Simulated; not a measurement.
Born–Oppenheimer molecular dynamics of AlFH8N2 (12 atoms, charge 0, multiplicity 1). It starts from a rough guess of a transition structure, not a stationary point.

Level of theory: UKS PBE-D4/STO-3G.

```yaml
ensemble: NVE (velocity Verlet)
time_step: 0.5 fs
steps_asked: 150
starting_velocities_drawn_for: 1000 K
seed: 995767
```

Frames 2.5 fs apart, positions in Å.

Velocities at 40 fs (Å/ps):

```
Al -12.21 -1.26 -1.41
F 14.75 1.09 -14.39
H -39.07 39.76 -28.53
H -29.28 13.41 6.86
H -4.13 -33.95 -12.99
N -0.52 -3.74 22.79
H -1.45 -2.55 14.02
N 5.00 3.94 -4.99
H -24.14 -49.07 24.93
H 16.98 20.23 45.31
H 21.40 -11.45 -20.42
H 46.17 34.06 32.36
```

```xyz
12
Properties=species:S:1:pos:R:3 time_fs=40 energy_less_start_eV=-0.733 T=1564
Al -1.357 0.146 -0.595
F 0.061 0.340 -1.890
H -2.413 -0.878 -1.082
H -1.690 1.583 -0.804
H 0.425 0.045 0.738
N -0.711 -0.384 1.164
H 0.873 0.363 -1.041
N 1.448 0.151 -0.082
H -0.911 -1.403 1.364
H -1.220 0.194 1.920
H 1.876 -0.818 -0.235
H 2.196 0.739 0.298
12
Properties=species:S:1:pos:R:3 time_fs=42.5 energy_less_start_eV=-0.293 T=1229
Al -1.388 0.143 -0.602
F 0.093 0.342 -1.924
H -2.490 -0.777 -1.145
H -1.771 1.627 -0.761
H 0.451 -0.075 0.721
N -0.715 -0.391 1.219
H 0.865 0.380 -1.066
N 1.464 0.158 -0.087
H -0.955 -1.480 1.426
H -1.155 0.215 2.009
H 1.922 -0.814 -0.271
H 2.298 0.817 0.361
12
Properties=species:S:1:pos:R:3 time_fs=45 energy_less_start_eV=-0.344 T=1264
Al -1.417 0.142 -0.613
F 0.116 0.341 -1.952
H -2.528 -0.691 -1.193
H -1.844 1.651 -0.670
H 0.535 -0.217 0.741
N -0.723 -0.402 1.266
H 0.879 0.431 -1.162
N 1.489 0.164 -0.078
H -0.962 -1.411 1.480
H -1.057 0.186 2.055
H 1.962 -0.748 -0.281
H 2.276 0.801 0.346
12
Properties=species:S:1:pos:R:3 time_fs=47.5 energy_less_start_eV=0.279 T=788
Al -1.443 0.145 -0.625
F 0.128 0.338 -1.976
H -2.544 -0.652 -1.239
H -1.886 1.628 -0.547
H 0.630 -0.301 0.781
N -0.727 -0.412 1.295
H 0.942 0.483 -1.217
N 1.514 0.168 -0.062
H -0.972 -1.338 1.555
H -0.963 0.171 2.122
H 2.042 -0.697 -0.296
H 2.200 0.752 0.308
12
Properties=species:S:1:pos:R:3 time_fs=50 energy_less_start_eV=0.200 T=844
Al -1.464 0.153 -0.637
F 0.130 0.334 -1.995
H -2.549 -0.669 -1.290
H -1.895 1.576 -0.411
H 0.680 -0.294 0.815
N -0.723 -0.413 1.304
H 1.004 0.499 -1.202
N 1.527 0.160 -0.048
H -1.022 -1.406 1.669
H -0.880 0.188 2.198
H 2.158 -0.679 -0.323
H 2.253 0.838 0.361
12
Properties=species:S:1:pos:R:3 time_fs=52.5 energy_less_start_eV=0.542 T=584
Al -1.480 0.162 -0.647
F 0.125 0.330 -2.005
H -2.529 -0.725 -1.337
H -1.888 1.541 -0.274
H 0.654 -0.234 0.833
N -0.714 -0.416 1.304
H 1.003 0.466 -1.152
N 1.542 0.146 -0.033
H -1.049 -1.424 1.748
H -0.803 0.198 2.201
H 2.249 -0.633 -0.333
H 2.290 0.929 0.421
12
Properties=species:S:1:pos:R:3 time_fs=55 energy_less_start_eV=0.052 T=957
Al -1.490 0.170 -0.658
F 0.114 0.326 -2.005
H -2.471 -0.790 -1.366
H -1.876 1.545 -0.147
H 0.559 -0.188 0.836
N -0.702 -0.425 1.298
H 0.940 0.393 -1.094
N 1.569 0.138 -0.014
H -1.015 -1.321 1.745
H -0.748 0.207 2.128
H 2.295 -0.564 -0.307
H 2.197 0.908 0.409
12
Properties=species:S:1:pos:R:3 time_fs=57.5 energy_less_start_eV=0.211 T=841
Al -1.495 0.179 -0.668
F 0.094 0.322 -1.994
H -2.381 -0.845 -1.369
H -1.862 1.558 -0.053
H 0.445 -0.210 0.828
N -0.684 -0.428 1.278
H 0.874 0.307 -1.032
N 1.593 0.133 0.006
H -0.959 -1.271 1.726
H -0.727 0.270 2.051
H 2.338 -0.534 -0.264
H 2.071 0.896 0.373
12
Properties=species:S:1:pos:R:3 time_fs=60 energy_less_start_eV=-0.221 T=1170
Al -1.493 0.188 -0.678
F 0.066 0.317 -1.971
H -2.283 -0.895 -1.351
H -1.845 1.547 -0.014
H 0.384 -0.304 0.818
N -0.664 -0.418 1.241
H 0.867 0.233 -0.965
N 1.599 0.117 0.022
H -0.909 -1.369 1.748
H -0.741 0.368 1.977
H 2.401 -0.547 -0.213
H 2.033 1.056 0.391
12
Properties=species:S:1:pos:R:3 time_fs=62.5 energy_less_start_eV=-0.328 T=1256
Al -1.484 0.198 -0.687
F 0.029 0.311 -1.937
H -2.205 -0.952 -1.322
H -1.833 1.513 -0.031
H 0.439 -0.413 0.817
N -0.649 -0.408 1.198
H 0.929 0.187 -0.921
N 1.597 0.102 0.038
H -0.826 -1.389 1.727
H -0.772 0.418 1.874
H 2.453 -0.533 -0.150
H 1.985 1.154 0.363
12
Properties=species:S:1:pos:R:3 time_fs=65 energy_less_start_eV=-0.881 T=1679
Al -1.467 0.207 -0.697
F -0.013 0.305 -1.890
H -2.161 -1.010 -1.284
H -1.844 1.498 -0.086
H 0.551 -0.459 0.832
N -0.638 -0.404 1.148
H 1.003 0.174 -0.940
N 1.597 0.093 0.059
H -0.743 -1.279 1.659
H -0.796 0.411 1.768
H 2.480 -0.469 -0.081
H 1.890 1.075 0.271
12
Properties=species:S:1:pos:R:3 time_fs=67.5 energy_less_start_eV=-1.015 T=1785
Al -1.444 0.212 -0.708
F -0.059 0.299 -1.834
H -2.145 -1.049 -1.236
H -1.886 1.531 -0.160
H 0.615 -0.392 0.846
N -0.622 -0.399 1.084
H 1.032 0.166 -1.001
N 1.595 0.077 0.078
H -0.724 -1.233 1.650
H -0.816 0.407 1.715
H 2.518 -0.393 -0.019
H 1.816 1.028 0.198
```

Of the whole run (75 fs, mean temperature of the second half 1257 K): The conserved energy stayed within 0.52 meV per atom of its start (net change -0.091 meV per atom), so the integration is sound. A run of 0.075 ps of so small a system gives no equilibrium averages. The orbitals were unrestricted but ended closed-shell. Limits of this set-up: minimal basis.

Run time: 11 min on 1 thread of Arm Neoverse N1, on a shared host, peak memory 0.12 GiB.
